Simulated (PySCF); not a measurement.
Magnetic susceptibility: `C#Cc1ccc(Cl)s1`, C6H3ClS

Geometry:
```csv
atom,x (Å),y (Å),z (Å)
C1,-3.069,-0.582,-0.435
C2,-1.888,-0.400,-0.301
C3,-0.512,-0.202,-0.154
C4,0.123,0.764,0.577
C5,1.526,0.681,0.509
C6,1.945,-0.351,-0.274
Cl7,3.564,-0.789,-0.609
S8,0.630,-1.251,-0.954
H9,-4.102,-0.727,-0.543
H10,-0.407,1.509,1.144
H11,2.196,1.351,1.015
```

Level of theory: GIAO CAM-B3LYP/pcSseg-1 magnetisability, rotational g tensor and spin-rotation constants, non-relativistic, gas phase (PySCF). Geometry: GFN2-xTB.

(1) What are the magnetisability and the molar susceptibility?

(2) Split it along the inertial axes a, b, c into diamagnetic and paramagnetic parts about the centre of mass, with the quadrupole moment.

(3) And the rotational g tensor?

Results:

(1) Isotropic -1424 × 10⁻³⁰ J/T², or -85.7 × 10⁻⁶ cm³/mol; principal values -1780, -1327, -1163 × 10⁻³⁰ J/T², anisotropy 554 × 10⁻³⁰ J/T² (root of half the summed squared differences of the principal values). The susceptibility is in cgs units.

(2) 
| axis | χ (10⁻⁶ cm³/mol) | diamagnetic (10⁻⁶ cm³/mol) | paramagnetic (10⁻⁶ cm³/mol) | summed x² of all electrons (Å²) | quadrupole Θ (D Å) |
| --- | --- | --- | --- | --- | --- |
| a | -79.9 | -346.0 | 266.1 | 327.3 | +5.97 |
| b | -70.1 | -1444.6 | 1374.5 | 68.3 | +2.78 |
| c | -107.2 | -1678.4 | 1571.2 | 13.2 | -8.75 |

Anisotropies 2χaa − χbb − χcc = +17.5 and 2χbb − χaa − χcc = +47.0 × 10⁻⁶ cm³/mol. Θ is traceless in Buckingham's convention.

(3) 
```csv
axis,rotational constant (GHz),g,nuclear part,electronic part
a,4.9641,-0.0596,0.5611,-0.6207
b,0.8257,-0.0130,0.5202,-0.5332
c,0.7079,+0.0035,0.5260,-0.5225
```
Asymmetric top; isotopes 12C, 35Cl, 1H, 32S; no vibrational averaging.

The PySCF run behind this (11 atoms in its input) needed 28 s of wall time on one thread of Arm Neoverse V2, with a peak memory of 0.77 GiB. The host was shared, so the time is rough.
